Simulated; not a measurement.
A set of 12 reactions (hydrolysis), with CCSD(T)/CBS values in kJ/mol:

```csv
reaction,ΔE
`C[O][Sc]([Cl])[Cl]` + H₂O → `[OH][Sc]([Cl])[Cl]` + CH₃OH,15.8
`[CH3][AlH][C](=N)O` + H₂O → `N=C(O)O` + `[CH3][AlH2]`,39.4
`C[O][W](=[NH])(=[NH])[OH]` + H₂O → `[NH]=[W](=[NH])([OH])[OH]` + CH₃OH,11.2
`[OH][GeH2][O][SiH3]` + H₂O → `[OH][GeH2][OH]` + `O[SiH3]`,23.2
`O[SiH]([SiH3])Cl` + H₂O → `O[SiH](O)[SiH3]` + HCl,5.2
`CO[SiH](C)O` + H₂O → `C[SiH](O)O` + CH₃OH,2.4
`NCNCN` + H₂O → `NCNCO` + NH₃,-2.7
`[GaH2][CH2][GeH3]` + H₂O → `O[CH2][GaH2]` + GeH₄,123.2
`C[N](C)[InH][SH]` + H₂O → `C[N](C)[InH][OH]` + H₂S,62.2
`Br[SiH]1C=N1` + H₂O → `O[SiH]1C=N1` + HBr,-3.8
`Cl[SiH2]O[SiH2]Cl` + H₂O → `O[SiH2]O[SiH2]Cl` + HCl,-2.3
`[CH3][Al]([SiH3])[Br]` + H₂O → `[CH3][Al]([OH])[Br]` + SiH₄,-134.8
```

Isolated molecules relaxed with PBE0-D4/def2-TZVP; ΔE leaves out vibrations. CBS: MP2 limit from def2 TZ/QZ plus the TZ coupled-cluster correction, frozen cores. This one scheme is used for every species. Functionals use def2-TZVPP. B3LYP here is the variant with VWN-RPA as its local correlation; programs differ in this. def2 core potentials past Kr. For Br, Ga, Ge, In, Sc, W outer-core shells are correlated without core-valence functions, which leaves a few kJ/mol of doubt a bond. Scalar relativity is left out up to krypton. Each species was taken in one conformer, which may not be the lowest.

**Question.** Give the mean, mean absolute and largest difference (level minus CCSD(T)/CBS, kJ/mol) for: PBE-D4, r2SCAN-D4, B3LYP-D4, ωB97X-V, ωB97M-V, PBE0, HF/def2-TZVPP, MP2/def2-TZVPP, SCS-MP2/def2-TZVPP, CCSD(T)/def2-TZVPP, HF/def2-QZVPP, MP2/def2-QZVPP, MP2/CBS(def2), CCSD/CBS(def2). (An estimate is asked.)

**Answer.** The calculation gave: 
| level | mean | mean absolute | largest |
| --- | --- | --- | --- |
| PBE-D4 | -1.6 | 6.5 | 16.8 |
| r2SCAN-D4 | -5.4 | 5.4 | -19.0 |
| B3LYP-D4 | -5.4 | 5.4 | -18.8 |
| ωB97X-V | -7.1 | 7.1 | -19.7 |
| ωB97M-V | -6.1 | 6.1 | -14.8 |
| PBE0 | -3.7 | 7.2 | -21.0 |
| HF/def2-TZVPP | -12.5 | 12.7 | -38.0 |
| MP2/def2-TZVPP | -1.3 | 3.0 | -12.3 |
| SCS-MP2/def2-TZVPP | -4.9 | 4.9 | -15.1 |
| CCSD(T)/def2-TZVPP | -3.6 | 3.6 | -8.0 |
| HF/def2-QZVPP | -12.4 | 12.4 | -36.6 |
| MP2/def2-QZVPP | 0.9 | 2.7 | -10.5 |
| MP2/CBS(def2) | 2.4 | 3.8 | 11.2 |
| CCSD/CBS(def2) | -1.5 | 1.6 | -3.6 |

The largest T1 diagnostic in the set is 0.020, for `[NH]=[W](=[NH])([OH])[OH]` (customary mark 0.02).

CCSD(T)/CBS is a level of theory with its own doubt, and the functionals carry their triple-zeta basis error, so these figures describe this set and don't rank the functionals.

Wall times of runs on species here (2 to 14 atoms): PBE-D4/def2-TZVPP single point (34 runs), 0.2 to 15 s each on 2 to 4 threads, plus one NVIDIA H100 GPU for 3 of the runs; B97M-V/def2-TZVPP single point (28 runs), 0.55 to 18 s each on 2 to 4 threads, plus one NVIDIA H100 GPU for one of the runs; CCSD(T)/def2-QZVPP single point (10 runs), 0.95 s to 6.2 min each on 2 threads, plus one NVIDIA H100 GPU for one of the runs; PBE0-D4/def2-TZVP vibrational analysis (28 runs), 0.8 s to 3.4 min each on 2 to 4 threads, plus one NVIDIA H100 GPU for 2 of the runs. They ran on various AMD EPYC, Arm Neoverse and Intel Xeon processors (where recorded). Some hosts and some GPUs were shared with other jobs. The program was a development build.
